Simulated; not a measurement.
Results of a calculation; reference values are marked as such.
All-electron atom: Cm3.75+ in [Xe] 4f14 5d10 5f(up 3.5, down 3.5) 6p6 6s(up 0.75, down 0.5) (fractional occupations, a model configuration).

Code: a radial shooting solver on a logarithmic mesh with Libxc functionals. Model: scalar-relativistic Kohn-Sham, r2SCAN, spin-polarised, spherical densities, finite nucleus; meta-GGA in the generalised Kohn-Sham scheme; Fermi nuclear charge, rms radius 5.8153 fm.

Energy parts (hartree):
part                       energy
total                 -31199.1246
kinetic                37336.2585
electron-nucleus      -79434.8313
Hartree                11408.2834
exchange-correlation    -508.8353

Orbitals (lengths in bohr, moments of r in powers of bohr):
orbital	occ.	eigenvalue (hartree)	<1/r>	<r^4>
1s up	1	-4736.246	132.6	1.558e-07
1s down	1	-4736.245	132.6	1.558e-07
2s up	1	-902.9051	31.31	0.00002087
2s down	1	-902.9047	31.31	0.00002087
2p up	3	-738.9889	25.51	0.00001987
2p down	3	-738.9885	25.51	0.00001987
3s up	1	-232.7612	11.51	0.0007329
3s down	1	-232.7608	11.51	0.0007329
3p up	3	-187.5697	9.889	0.0009045
3p down	3	-187.5692	9.889	0.0009045
3d up	5	-150.7289	9.116	0.0007041
3d down	5	-150.7283	9.116	0.0007041
4s up	1	-62.18164	5.029	0.01446
4s down	1	-62.18045	5.029	0.01446
4p up	3	-47.39694	4.382	0.02047
4p down	3	-47.39565	4.382	0.02047
4d up	5	-33.30654	3.954	0.02546
4d down	5	-33.30510	3.954	0.02545
4f up	7	-18.72450	3.612	0.02745
4f down	7	-18.72314	3.612	0.02745
5s up	1	-15.21723	2.290	0.2497
5s down	1	-15.21507	2.289	0.2496
5p up	3	-10.56759	1.968	0.4133
5p down	3	-10.56559	1.968	0.4127
5d up	5	-5.83971	1.650	0.8113
5d down	5	-5.83611	1.651	0.8088
5f up	3.5	-1.52557	1.129	4.973
5f down	3.5	-1.51916	1.129	4.994
6s up	0.75	-3.37985	0.9911	5.603
6s down	0.5	-3.36547	0.9904	5.627
6p up	3	-2.22259	0.7993	12.19
6p down	3	-2.21261	0.7971	12.30

The highest occupied level is 5f down at -41.338 eV. Summed over all electrons, <r^2> = 47.12 bohr^2, which gives a Langevin (diamagnetic) susceptibility term of -37.3 x 10^-6 cm^3/mol. The density falls to 0.001 e/bohr^3 at r = 3.32 bohr. Spin moment in Bohr magnetons: 0.25.

Timing: the run behind this took 0.32 s of wall time on one thread (processor not recorded).
